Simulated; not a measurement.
Total energies of `C[Si](C)(C)[Si](C)(C)[Si](C)(C)[Si](C)(C)[Si](C)(C)[Si](C)(C)C` from the program at PBE0-D4/def2-TZVP, gas phase (1 Eh = 27.2114 eV = 2625.5 kJ/mol). The reference geometry is relaxed at PBE-D4/def2-SVP.

```
                 state   geometry  energy (Eh)
      charge 0 singlet  reference  -2294.82112
      charge 1 doublet  reference  -2294.54881
     charge -1 doublet  reference  -2294.78868
 free C atom (triplet)          –    -37.80537
free Si atom (triplet)          –   -289.24943
 free H atom (doublet)          –     -0.50104
```

Single mean-field runs in def2-TZVP are fitted with def2-universal-jkfit.

Q: Work out the vertical ionisation energy to the doublet.

A: E(charge 1 doublet) − E(charge 0 singlet) = -2294.54881 − (-2294.82112) = 0.27231 Eh = 7.41 eV. For comparison, −ε of the highest occupied level is 6.21 eV at this level, 1.20 eV less.

Q: Work out the vertical electron affinity, to the doublet.

A: E(charge 0 singlet) − E(charge -1 doublet) = -2294.82112 − (-2294.78868) = -0.03244 Eh = -0.88 eV; negative, so the extra electron isn't bound. The basis lacks diffuse functions, which makes affinities too small.

Q: Give the fundamental gap IE − EA, the Mulliken electronegativity (IE + EA)/2 and the hardness (IE − EA)/2.

A: From the values in Eh: IE − EA = 0.27231 − (-0.03244) = 0.30475 Eh = 8.29 eV; (IE + EA)/2 = 3.26 eV; (IE − EA)/2 = 4.15 eV. The HOMO–LUMO gap of the same run is 6.13 eV, 2.16 eV smaller than the fundamental gap.

Q: What is the binding energy per atom against free atoms?

A: Atoms: 14 × (-37.80537) + 6 × (-289.24943) + 42 × (-0.50104) = -2285.81544 Eh. Binding: -2285.81544 − (-2294.82112) = 9.00568 Eh = 245.06 eV, or 3.95 eV for each of 62 atoms (no zero-point energy, no counterpoise term).

At PBE0-D4/def2-TZVP the highest occupied level of the charge -1 doublet lies above zero (up to 1.97 eV). By energy differences it is unbound by 0.88 eV (vertical, against the charge 0 singlet, at PBE0-D4/def2-TZVP) and held by the finite basis.

Cost: 3 timed runs behind this (PBE0-D4/def2-TZVP single point; inputs of 62 atoms) took 6 to 27 s of wall time each, on one NVIDIA H100 GPU, with 2 threads of AMD EPYC 7R13. Launch command: `dft run in.yaml --threads 2 --pin off --events-out ev --progress --plain --max-ram 32768MiB --backend cuda --devices 0, --max-vram 18GiB`. The hosts and some GPUs were shared, so the times are rough. The program was a development build.
